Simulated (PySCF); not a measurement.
Geometry:
| atom | x (Å) | y (Å) | z (Å) |
| --- | --- | --- | --- |
| Ru1 | 0.592 | 0.378 | -0.160 |
| C2 | -0.410 | -0.610 | 1.630 |
| C3 | -0.790 | 0.758 | 1.596 |
| C4 | 0.398 | 1.546 | 1.779 |
| C5 | 1.495 | 0.661 | 1.904 |
| C6 | 0.998 | -0.683 | 1.800 |
| H7 | -1.081 | -1.459 | 1.511 |
| H8 | -1.804 | 1.140 | 1.493 |
| H9 | 0.443 | 2.633 | 1.822 |
| H10 | 2.534 | 0.948 | 2.058 |
| H11 | 1.588 | -1.594 | 1.883 |
| C12 | 2.128 | 0.064 | -1.134 |
| O13 | 3.096 | -0.133 | -1.722 |
| C14 | 0.041 | 1.638 | -1.391 |
| O15 | -0.314 | 2.434 | -2.141 |
| C16 | -0.363 | -1.088 | -1.388 |
| C17 | -1.865 | -0.910 | -1.517 |
| H18 | -0.124 | -2.055 | -0.916 |
| H19 | 0.089 | -1.117 | -2.391 |
| H20 | -2.319 | -1.742 | -2.086 |
| H21 | -2.372 | -0.873 | -0.540 |
| H22 | -2.125 | 0.021 | -2.047 |

Geometry: PBE0-D3(BJ)/def2-SVP; GIAO shifts from PySCF, gas phase, scalar relativity only through the core potential, averaged over equivalent atoms.

At B3LYP/pcSseg-1 (def2-TZVP on Ru) (277 basis functions):
```csv
atoms,δ (ppm)
C12/C14,226.2
C2/C3/C4/C5/C6,93.6
C17,27.1
C16,9.2
H7/H8/H9/H10/H11,4.96
H18/H19,1.37
H20/H21/H22,1.27
O13/O15,404.8
```

Scale: TMS for ¹³C (179.24 ppm), ¹H (31.38 ppm); ¹⁷O (334.04 ppm) against H2O (reference shieldings calculated alike).

Q: What do these become at PBE0/pcSseg-1 (def2-TZVP on Ru)?

A: 
```csv
atoms,δ at PBE0/pcSseg-1 (def2-TZVP on Ru),change
C12/C14,225.9,-0.3
C2/C3/C4/C5/C6,92.7,-0.9
C17,26.4,-0.7
C16,6.4,-2.8
H7/H8/H9/H10/H11,5.03,+0.07
H18/H19,1.30,-0.07
H20/H21/H22,1.24,-0.03
O13/O15,403.5,-1.3
```

References, each an isolated molecule treated in the same way: ¹³C (σ = 184.41 ppm), ¹H (σ = 31.27 ppm) vs TMS; ¹⁷O (σ = 334.56 ppm) against H2O.

The largest change is at C16 (carbon bonded to C, Ru, 2 H). Cost: 277 basis functions. The order of the carbon signals is the same at both levels.

Ru is described by an effective core potential, so it has no shielding of its own here; spin–orbit effects on the atoms bonded to it, which can be large, are absent, and the values of these neighbours are rough. The averaged C atoms aren't alike in the static structure (σ from 67 to 95 ppm); the average presumes fast exchange among these sites. Unscaled 17O shifts of doubly bonded oxygen tend to come out too high, by tens of ppm or more. Experimental scales use liquid or dissolved standards, which lie at an offset from isolated H2O (liquid H2O: subtract about 36 ppm).

Wall-clock times with 22 atoms in the input: B3LYP/pcSseg-1 Ru:def2-TZVP NMR shielding, 63 s; PBE0/pcSseg-1 Ru:def2-TZVP NMR shielding, 89 s. They ran on 2 threads of Intel Xeon Platinum 8259CL. This isn't a like-for-like benchmark. The hosts were shared with other jobs.
